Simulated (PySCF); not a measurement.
C2H9GaO, neutral, multiplicity 1. Atoms are numbered in the order given.

```xyz
13

Ga    -0.2348     0.2285     0.2373
H     -1.2593    -0.0281     1.4316
C      1.6782     0.5737     0.7117
H      2.0171    -0.0138     1.5819
H      1.8131     1.6370     0.9745
H      2.3545     0.3679    -0.1358
C     -0.9236     0.8186    -1.5317
H     -1.1899     1.8889    -1.4978
H     -1.8292     0.2635    -1.8241
H     -0.1656     0.6898    -2.3212
O      0.0658    -1.9531    -0.1508
H     -0.4948    -2.4454     0.4672
H      0.9773    -2.1737     0.0935
```

The structure is a stationary point at B3LYP-D3(BJ)/def2-SVP. The structure was generated by enumeration; whether it is a known compound was not checked.

Computed with PySCF with PBE/def2-TZVP.

ESP charges are fitted to the potential on shells at 1.4 to 2.0 van der Waals radii. Atomic charges (e):

| atom | Mulliken | ESP fit |
|---|---|---|
| Ga1 | 0.26 | 0.84 |
| H2 | -0.11 | -0.33 |
| C3 | -0.56 | -0.87 |
| H4 | 0.12 | 0.14 |
| H5 | 0.13 | 0.19 |
| H6 | 0.12 | 0.19 |
| C7 | -0.51 | -0.70 |
| H8 | 0.12 | 0.13 |
| H9 | 0.12 | 0.13 |
| H10 | 0.12 | 0.14 |
| O11 | -0.52 | -0.65 |
| H12 | 0.35 | 0.38 |
| H13 | 0.35 | 0.40 |
